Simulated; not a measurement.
Reactions of `[AlH2][CH]=CCl`.

Isolated molecules relaxed with PBE0-D4/def2-TZVP; ΔE leaves out vibrations. CBS: MP2 limit from def2 TZ/QZ plus the TZ coupled-cluster correction, frozen cores. This one scheme is used for every species. Double bonds are as drawn, so ΔE can hold a change between cis and trans. DFT in def2-TZVPP. B3LYP here is the variant with VWN-RPA as its local correlation; programs differ in this. For Ge outer-core shells are correlated without core-valence functions, which leaves a few kJ/mol of doubt a bond. Scalar relativity is left out up to krypton. Each species was taken in one conformer, which may not be the lowest. Close contacts that the SMILES don't draw, and that count in the energies: H···Al 2.01 Å in `[AlH2][S][AlH][SiH3]`.

```csv
reaction,CCSD/CBS(def2) (kJ/mol),HF/CBS(def2) (kJ/mol),LDA (SPW92) (kJ/mol),B3LYP-D4 (kJ/mol)
`[AlH2]/[CH]=C/Cl` + H₂O → `O/C=[CH]\[AlH2]` + HCl,1,-10,-23,-8
`[AlH2]/[CH]=C/Cl` + H₂S → `[AlH2][SH]` + `C=CCl`,-102,-105,-98,-98
`[AlH2]/[CH]=C/Cl` + `CCO` → `CC[O][AlH2]` + `C=CCl`,-121,-129,-113,-122
`[AlH2]/[CH]=C/Cl` + H₂O → `O/C=C\Cl` + `[AlH3]`,83,68,56,72
`[AlH2]/[CH]=C/Cl` + H–F → `F/C=[CH]/[AlH2]` + HCl,14,-7,4,6
`[AlH2]/[CH]=C/Cl` + `O[SiH2]O` → `O[SiH2][O][AlH2]` + `C=CCl`,-146,-161,-128,-144
`[AlH2]/[CH]=C/Cl` + `N[SiH2][GeH3]` → `[AlH2][NH][SiH2][GeH3]` + `C=CCl`,-92,-92,-84,-89
`[AlH2]/[CH]=C/Cl` + `[SiH3][AlH][SH]` → `[AlH2][S][AlH][SiH3]` + `C=CCl`,-107,-87,-120,-100
`[AlH2]/[CH]=C/Cl` + `[OH][AlH2]` → `[AlH2][O][AlH2]` + `C=CCl`,-146,-160,-130,-143
```

(1) Give the CCSD(T)/CBS values in the same order. (Estimate.)

Largest T1 diagnostic: 0.013, for `[AlH2][S][AlH][SiH3]`.

## Answers

(1) Computed: 2, -101, -119, 84, 17, -143, -91, -111, -143 kJ/mol.

Wall times of runs on species here (2 to 12 atoms): PBE0-D4/def2-TZVPP single point (21 runs), 0.15 to 8.5 s each; B3LYP-D4/def2-TZVPP single point (21 runs), 0.25 to 13 s each; PBE0-D4/def2-TZVP relaxation (21 runs), 0.6 s to 2.3 min each; CCSD(T)/def2-TZVPP single point (21 runs), 0.25 s to 10 min each; PBE0-D4/def2-TZVP vibrational analysis (21 runs), 0.8 s to 4.4 min each. They ran on 2 to 4 threads of various Arm Neoverse and Intel Xeon processors (where recorded). Some hosts were shared, so the times are rough. The program was a development build.
